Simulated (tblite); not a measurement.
Al2Br4Cl2, singlet, geometry from GFN2-xTB (such geometries of metal compounds can be far from the true shape); GFN1-xTB (tblite).

The tblite input:
```
$ tblite run mol.xyz --method gfn1 --charge 0 --spin 0 --grad --json tblite.json --no-restart

# file mol.xyz
8

Al     1.57595536     0.00517341     0.00804786
Al    -1.57595536    -0.00517341    -0.00804786
Cl    -0.00501825     1.56010127    -0.02019171
Br     2.60933037    -0.00076430     2.00133907
Br     2.62957257     0.01796212    -1.97458581
Cl     0.00501825    -1.56010127     0.02019171
Br    -2.62979808     0.05214538     1.97367844
Br    -2.60910486    -0.06934319    -2.00043169
```

What the program printed (banner, timings and long lists left out):

```
xTB calculator
 | screened Coulomb repulsion
 | Coulomb electrostatics
 |  * isotropic Klopman-Ohno-Mataga-Nishimoto electrostatics
 |  * onsite third-order electrostatics
 | DFT-D3(BJ) dispersion correction

halogen bonding energy    0.0000000000000E+00 Eh
repulsion energy          7.7886853728255E-02 Eh
dispersion energy        -8.0794555674439E-03 Eh
number of electrons       4.8000000000000E+01 e
integral cutoff           4.0000000000000E+01 bohr

------------------------------------------------------------
  cycle        total energy    energy error   density error
------------------------------------------------------------
      1     -27.02742751845  -2.7097235E+01   4.2828706E-01
      2     -27.08274295947  -5.5315441E-02   2.2785165E-01
      3     -27.07781519636   4.9277631E-03   1.1087792E-01
      4     -27.08947843702  -1.1663241E-02   9.1974103E-03
      5     -27.08969986293  -2.2142591E-04   3.1127551E-03
      6     -27.08971868697  -1.8824033E-05   2.8767576E-04
      7     -27.08971871690  -2.9932497E-08   2.5552927E-04
      8     -27.08971892337  -2.0647348E-07   1.3595304E-05
------------------------------------------------------------

electronic energy        -2.7159526321535E+01 Eh
total energy             -2.7089718923374E+01 Eh

Post processing:
 | Mayer-Wiberg bond orders

[Info] Tight-binding results written to 'tblite.txt'
[Info] JSON dump of results written to 'tblite.json'
```
